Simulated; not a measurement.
The numbers below are computed, except where a source is named.
No19+, configuration [Hg] 5f3. Level of theory: Dirac Kohn-Sham, PBE, spin-unpolarised, spherical densities, finite nucleus; open shells fill j = l - 1/2 first; Fermi nuclear charge, rms radius 5.9 fm (estimated from 0.836 A^(1/3) + 0.57 fm) (a radial shooting solver on a logarithmic mesh with Libxc functionals).

Radial electron density D(r) = 4 pi r^2 rho(r):

```
   r/bohr * D(r) (the largest magnitude, 202, reaches the edge; | marks zero)
0.0009887 |          *
 0.001133 |            *
 0.001308 |              *
 0.001499 |                *
 0.001731 |                   *
 0.001983 |                      *
  0.00229 |                         *
 0.002624 |                            *
 0.003006 |                                *
 0.003472 |                                   *
 0.003977 |                                      *
 0.004593 |                                         *
 0.005263 |                                           *
 0.006029 |                                            *
 0.006963 |                                             *
 0.007978 |                                             *
 0.009213 |                                            *
  0.01056 |                                          *
  0.01209 |                                        *
  0.01397 |                                       *
    0.016 |                                       *
  0.01848 |                                        *
  0.02117 |                                          *
  0.02445 |                                              *
  0.02801 |                                                  *
  0.03209 |                                                     *
  0.03706 |                                                      *
  0.04246 |                                                    *
  0.04904 |                                                 *
  0.05618 |                                             *
  0.06437 |                                            *
  0.07434 |                                              *
  0.08517 |                                                  *
  0.09836 |                                                      *
   0.1127 |                                                    *
   0.1301 |                                              *
   0.1491 |                                       *
   0.1708 |                                   *
   0.1973 |                                    *
    0.226 |                                       *
    0.261 |                                        *
   0.2991 |                                   *
   0.3426 |                          *
   0.3957 |                  *
   0.4533 |              *
   0.5236 |             *
   0.5998 |            *
   0.6872 |          *
   0.7936 |       *
   0.9093 |    *
     1.05 |  *
    1.203 |*
    1.389 *
    1.592 *
    1.824 *
    2.106 *
    2.413 *
```

D(r) has 4 maxima, at r = 0.00713, 0.0359, 0.102, 0.247 bohr, and minima at 0.0155, 0.0633, 0.178 bohr, inside which lie 2.13, 10.76, 30.20 electrons.

Cost: the run behind this needed 0.2 s of wall time on one thread (processor not recorded).
